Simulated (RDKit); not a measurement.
A run for RDKit: UFF on BrGeHS (SMILES [SH][Ge][Br]), a point of a torsion scan.

```python
from rdkit import Chem
from rdkit.Chem import AllChem, rdDetermineBonds

blocks = [
'''4

S    -1.38134521    0.45626363    0.46180035
Ge    0.75949598    0.88765576   -0.23697711
Br    0.39025964    2.40031256   -2.01913413
H    -1.49477587   -0.57156311   -0.37611169
''',
]
mol = None
for b in blocks:
    f = Chem.MolFromXYZBlock(b)
    rdDetermineBonds.DetermineBonds(f, charge=0)
    mol = f if mol is None else Chem.CombineMols(mol, f)
Chem.SanitizeMol(mol)
print(Chem.MolToSmiles(Chem.RemoveHs(mol)))
ff = AllChem.UFFGetMoleculeForceField(mol, vdwThresh=100.0, ignoreInterfragInteractions=False)
e = ff.CalcEnergy()
print(f'UFF energy {e:.6f} kcal/mol')
```

Output:

```
UFFTYPER: Unrecognized atom type: Ge2 (1)
[H]/[S+]=[Ge-]\[Br]
UFF energy 6.513506 kcal/mol
```

The run finished, but UFF has no parameters for the atom type Ge2, so the energy can't be trusted. RDKit also assigned a charge-separated double bond, [S+]=[Ge-], in place of the single S–Ge bond of the SMILES given.

Cost: very roughly 0.010 core-seconds.
